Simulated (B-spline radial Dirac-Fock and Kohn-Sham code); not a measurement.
**X-ray scattering factor of Pa¹⁸⁺**

System: the Pa¹⁸⁺ ion, [Xe] 4f14 5d5.

Input file task.json (cfg lists n, l and occupation; rrms is the nuclear radius in fm):

```json
{"items": [{
  "Z": 91,
  "q": 18,
  "cfg": [[1, 0, 2], [2, 0, 2], [2, 1, 6], [3, 0, 2], [3, 1, 6], [3, 2, 10], [4, 0, 2], [4, 1, 6], [4, 2, 10], [4, 3, 14], [5, 0, 2], [5, 1, 6], [5, 2, 5]],
  "A": 231,
  "rrms": 5.6995,
  "do": ["scatter"],
  "s": [0.0, 0.05, 0.1, 0.15, 0.2, 0.25, 0.3, 0.35, 0.4, 0.45, 0.5, 0.6, 0.7, 0.8, 0.9, 1.0, 1.1, 1.2, 1.4, 1.6, 1.8, 2.0, 2.5, 3.0, 3.5, 4.0, 5.0, 6.0],
  "pz": [0, 0.1, 0.13, 0.18, 0.24, 0.32, 0.42, 0.56, 0.75, 1.0, 1.3, 1.8, 2.4, 3.2, 4.2, 5.6, 7.5, 10.0, 13.0, 18.0, 24.0],
  "hv_scatter": [5000, 8047.8, 10000, 17479.3, 20000, 100000, 200000, 1000000]
}]}
```

Launch: `python xray_run.py task.json out`

These are calculated numbers from a radial B-spline solver; the model is configuration-average Dirac-Fock orbitals. f₀ is the Fourier transform of the spherical electron density, S the Waller-Hartree incoherent function, and s = sin θ/λ.

| s (Å⁻¹) | f₀ | S |
| --- | --- | --- |
| 0 | 73.000 | 0.000 |
| 0.05 | 72.753 | 0.209 |
| 0.1 | 72.021 | 0.820 |
| 0.15 | 70.836 | 1.784 |
| 0.2 | 69.246 | 3.030 |
| 0.25 | 67.313 | 4.478 |
| 0.3 | 65.108 | 6.051 |
| 0.35 | 62.706 | 7.685 |
| 0.4 | 60.180 | 9.334 |
| 0.45 | 57.597 | 10.970 |
| 0.5 | 55.016 | 12.576 |
| 0.6 | 50.045 | 15.687 |
| 0.7 | 45.515 | 18.656 |
| 0.8 | 41.517 | 21.464 |
| 0.9 | 38.027 | 24.072 |
| 1 | 34.970 | 26.451 |
| 1.1 | 32.260 | 28.603 |
| 1.2 | 29.827 | 30.557 |
| 1.4 | 25.621 | 34.039 |
| 1.6 | 22.184 | 37.155 |
| 1.8 | 19.468 | 40.023 |
| 2 | 17.401 | 42.686 |
| 2.5 | 14.179 | 48.493 |
| 3 | 12.126 | 52.978 |
| 3.5 | 10.285 | 56.267 |
| 4 | 8.606 | 58.734 |
| 5 | 6.233 | 62.280 |
| 6 | 5.057 | 64.747 |

f₀ starts at the number of electrons, 73, and has fallen to half at s ≈ 0.95 Å⁻¹. The sum of ⟨r²⟩ over the electrons is 13.48 bohr².
